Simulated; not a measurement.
Saddle point of CH10BNO, singlet (CH₅B ([BH2][CH3]) + H₂O + NH₃ → BNH₄ ([BH2][NH2]) + CH₄ + H₂O; bonds formed: C2–H7, H5–O8; dative contacts that become bonds: B1–N6; bonds broken: B1–C2, H5–N6, H7–O8), PBE0-D4/def2-TZVP structure:

```csv
atom,x (Å),y (Å),z (Å)
B1,-0.6630,0.2352,-0.6786
C2,-0.2458,-1.4171,0.0103
H3,-1.0015,-0.1344,-1.7757
H4,-1.5634,0.6938,-0.0129
H5,0.9075,0.9730,0.6514
N6,0.5419,1.2086,-0.6710
H7,0.1272,-0.4274,0.7898
O8,0.8766,0.3696,1.5940
H9,-0.0359,-1.8870,0.9854
H10,0.5026,-1.8122,-0.6746
H11,-1.2384,-1.7821,-0.2433
H12,1.2473,0.9980,-1.3664
H13,0.2333,2.1586,-0.8338
H14,0.3116,0.8233,2.2253
```

Energies are electronic, without zero-point energy. Barriers and step energies count from the start structure reached by relaxing down the imaginary mode; all methods use the PBE0-D4 structures, on which another method's saddle can fall below an end. Program: an electronic-structure code. Basis: def2-TZVPP, with def2-QZVPP for the basis limit. Cores are frozen in the correlated methods. B3LYP uses VWN-RPA correlation. Extrapolation: Hartree–Fock as exp(−7.88 √X), correlation as X^−2.97.

```csv
method,barrier (eV),step energy (eV)
SPW92,?,0.205
PBE-D4,?,-0.179
BLYP-D4,1.795,-0.424
r2SCAN-D4,1.753,-0.217
B97M-V,?,-0.280
PBE0-D4,1.835,-0.149
B3LYP-D4,1.955,-0.383
r2SCAN0-D4,1.911,-0.186
BHLYP-D4,2.223,-0.377
CAM-B3LYP-D4,1.987,-0.334
wB97X-V,2.012,-0.257
wB97M-V,1.993,-0.264
B2PLYP,2.015,-0.390
PBE-QIDH,1.979,-0.153
RPA on PBE,2.044,-0.325
HF,2.804,-0.720
MP2,1.962,-0.225
CCSD,2.205,-0.309
CCSD(T),2.072,-0.264
```

Q: Fill in the withheld barriers. (Judge from chemistry; the value comes from the calculation.)

A: Computed: B97M-V 2.071; PBE-D4 1.619; SPW92 1.266 eV. Each is the energy of the saddle less that of the start structure, by the same method.

For comparison, the barrier by CCSD(T) at an estimated basis limit (MP2 extrapolated from triple and quadruple zeta, plus CCSD(T) − MP2 in triple zeta) is 2.076 eV.

No T1 diagnostic of these runs exceeds 0.011.

The step is the kind of exchange with an N–H group that builds nitride films in atomic layer and chemical vapour deposition.

Labels in which every atom is bracketed show which atoms are joined, not bond orders.

For scale, one of the runs: CCSD(T)/def2-TZVPP, 264 basis functions (an equivalent command: `dft run in.yaml --threads 4`). The run took 2.4 min on 4 CPU threads (shared host), with 6.8 GiB of host memory at its peak.
